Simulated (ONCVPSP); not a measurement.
**Cutoff test, Al (Z = 13), ONCV**

Al (Z = 13), optimised norm-conserving Vanderbilt (ONCV), made with ONCVPSP 4.0.1 (PBE, non-relativistic). Core [Ne], reference 3s1.75 3p1.25. Waves: 3s: rc 2.15 bohr, ncon 4, nbas 8, qcut 3.5 1/bohr, 2 projectors, debl 2.2 Ha; 3p: rc 2.90 bohr, ncon 5, nbas 10, qcut 3.3 1/bohr, 2 projectors, debl 0.5 Ha. Local part: polynomial inside 1.75 bohr (lpopt 2, dvloc0 4 Ha). Core correction: Teter function, fcfact 2.75, rcfact 1.8.

**Question.** For each optimised wave give the share of its norm inside rc, the residual kinetic energy above qcut (Ha) and the cutoffs (Ha) for errors of 10, 1, 0.1 and 0.01 mHa per electron.

**Answer.**

```json
{"wave": "3s", "norm inside rc": "0.396", "residual KE": "2.7e-04", "10 mHa": "3.2", "1 mHa": "5.0", "0.1 mHa": "10.6", "0.01 mHa": "34.1"}
{"wave": "s projector 2", "norm inside rc": "0.139", "residual KE": "5.7e-03", "10 mHa": "5.7", "1 mHa": "8.8", "0.1 mHa": "28.4", "0.01 mHa": "46.2"}
{"wave": "3p", "norm inside rc": "0.432", "residual KE": "8.8e-06", "10 mHa": "1.3", "1 mHa": "2.1", "0.1 mHa": "2.7", "0.01 mHa": "5.3"}
{"wave": "p projector 2", "norm inside rc": "0.272", "residual KE": "3.5e-05", "10 mHa": "1.8", "1 mHa": "2.5", "0.1 mHa": "3.6", "0.01 mHa": "8.3"}
```

The occupied waves need 5.0 Ha and 11 Ha for 1 and 0.1 mHa.

Run time: the ONCVPSP run behind this took 3.2 s on one thread (processor not recorded).
